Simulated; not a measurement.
Reactions of `FC[SiH2][NH][AlH2]`.

Isolated molecules relaxed with PBE0-D4/def2-TZVP; ΔE leaves out vibrations. CCSD(T)/CBS adds triple-zeta CCSD(T) − MP2 to the extrapolated MP2 energy (def2 sets, frozen cores). This one scheme is used for every species. Functionals use def2-TZVPP. One conformer a species, not always the lowest. Close contacts that the SMILES don't draw, and that count in the energies: Al···F 2.01 Å in `FC[SiH2][NH][AlH2]`.

| reaction | r2SCAN-D4 (kJ/mol) | B2PLYP (kJ/mol) |
| --- | --- | --- |
| `FC[SiH2][NH][AlH2]` + CH₃SH → `CSCF` + `[AlH2][NH][SiH3]` | 36 | 31 |
| `FC[SiH2][NH][AlH2]` + H₂ → `FC[SiH3]` + `[NH2][AlH2]` | 64 | 51 |
| `FC[SiH2][NH][AlH2]` + NH₃ → `NC[SiH2][NH][AlH2]` + H–F | 16 | 7 |
| `FC[SiH2][NH][AlH2]` → `[CH]F` + `[AlH2][NH][SiH3]` | 430 | 399 |
| `FC[SiH2][NH][AlH2]` + H₂ → `[AlH2][NH][SiH3]` + `CF` | -6 | -23 |
| `FC[SiH2][NH][AlH2]` + CH₃OH → `CO[SiH2]CF` + `[NH2][AlH2]` | -13 | -22 |
| `FC[SiH2][NH][AlH2]` + `O[SiH2][SiH2]F` → `O[SiH2][SiH2]CF` + `F[SiH2][NH][AlH2]` | -6 | -10 |
| `FC[SiH2][NH][AlH2]` + `BC` → `BC[SiH2]CF` + `[NH2][AlH2]` | 63 | 61 |
| `FC[SiH2][NH][AlH2]` + HCl → `[AlH2][NH][SiH2]Cl` + `CF` | -104 | -113 |
| `FC[SiH2][NH][AlH2]` → `FC[NH][AlH2]` + `[SiH2]` | 349 | 318 |

Problem. Give the CCSD(T)/CBS values in the same order. (An estimate is asked.)

Solution. The program gave: 38, 64, 3, 407, -12, -11, -5, 65, -105, 333 kJ/mol.

Largest T1 diagnostic: 0.018, for `[CH]F`.

Wall times of runs on species here (2 to 14 atoms): PBE0-D4/def2-TZVPP single point (23 runs), 0.05 to 4.5 s each; r2SCAN-D4/def2-TZVPP single point (23 runs), 0.2 to 7.5 s each; PBE0-D4/def2-TZVP relaxation (23 runs), 0.15 s to 3.1 min each; PBE0-D4/def2-TZVP vibrational analysis (18 runs), 0.15 s to 2.5 min each. They ran on 2 to 4 threads of various AMD EPYC, Arm Neoverse and Intel Xeon processors (where recorded). Some hosts were shared, and the program was a development build.
